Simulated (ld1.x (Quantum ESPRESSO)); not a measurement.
# Pseudopotential generation for Zn (Z = 30): ultrasoft, PBEsol, scalar-relativistic.

The input file (ld1.x (Quantum ESPRESSO) 7.5):

```
&input
   title='Zn', zed=30., rel=1, dft='PBESOL', iswitch=3,
   config='[Ar] 3d10 4s2 4p0',
   nld=3, rlderiv=1.50, eminld=-11.0, emaxld=5.0, deld=0.04
 /
 &inputp
   pseudotype=3, tm=.true., lloc=-1, rcloc=0.80,
   nlcc=.true., new_core_ps=.true., rcore=0.75,
   which_augfun='PSQ', rmatch_augfun=0.70,
   file_pseudopw='Zn.UPF', file_wfcaegen='ae.wfc', file_wfcncgen='nc.wfc', file_beta='beta', file_chi='chi', file_wfcusgen='us.wfc'
 /
6
3S  1  0   2.00   0.00  0.95  1.00  0.0
4S  2  0   2.00   0.00  0.95  1.00  0.0
3P  2  1   6.00   0.00  1.00  1.35  0.0
4P  3  1   0.00   0.00  1.00  1.35  0.0
3D  3  2  10.00   0.00  0.65  0.85  0.0
3D  3  2   0.00  -0.40  0.65  0.85  0.0
 &test
   configts(1)='3s2 3p6 3d10 4s2 4p0'
 /
```

Command:

```bash
ld1.x < Zn.in > Zn.out
```

The program printed (shortened: banner, matrices, multipoles, cross overlaps and the repeated all-electron block are left out):

```
[... start of the log left out ...]
     s(3S/3S) =  1.000000  <r> =   0.6815  <r2> =    0.5371  r(max) =   0.5908
     s(3P/3P) =  1.000000  <r> =   0.7137  <r2> =    0.6024  r(max) =   0.5908
     s(3D/3D) =  1.000000  <r> =   0.9119  <r2> =    1.1332  r(max) =   0.5620
     s(4S/4S) =  1.000000  <r> =   2.6422  <r2> =    8.2026  r(max) =   2.0882
     s(4P/4P) =  1.000000  <r> =   4.2950  <r2> =   22.8714  r(max) =   3.0383

     ------------------------ End of All-electron run ------------------------

     --------------------- Generating US pseudopotential ---------------------

      Generating local potential from pseudized AE potential:
      Matching radius rcloc =   0.8000

      Local pseudo, rcloc= 0.798 Estimated cut-off energy=    39.05 Ry

      Computing core charge for nlcc:

       r > 0.76 : true rho core
      Core charge pseudized with two Bessel functions
      Integrated core pseudo-charge :   0.17
      Wfc-us  3S rcutus= 0.999  Estimated cut-off energy=    52.60 Ry
      Wfc-us  4S rcutus= 0.999  Estimated cut-off energy=   102.11 Ry
      Wfc-us  3P rcutus= 1.348  Estimated cut-off energy=    47.28 Ry
      Wfc-us  4P rcutus= 1.348  Estimated cut-off energy=    89.58 Ry
      Wfc-us  3D rcutus= 0.860  Estimated cut-off energy=   153.97 Ry
      Wfc-us  3D rcutus= 0.860  Estimated cut-off energy=   155.27 Ry

     Q pseudized with Bessel functions
     Expected ecutrho=     874.2634 due to l1=  2   l2=  2

 %%%%%%%%%%%%%%%%%%%%%%%%%%%%%%%%%%%%%%%%%%%%%%%%%%%%%%%%%%%%%%%%%%%%%%%%%%%%%%
     Error in routine chargeps (1):
     negative rho
 %%%%%%%%%%%%%%%%%%%%%%%%%%%%%%%%%%%%%%%%%%%%%%%%%%%%%%%%%%%%%%%%%%%%%%%%%%%%%%

     stopping ...
```

The run stopped because the spherical valence density built from the smooth waves and the augmentation charge turned negative at some radius.

The run took about 0.1 s on one core of a shared server CPU.
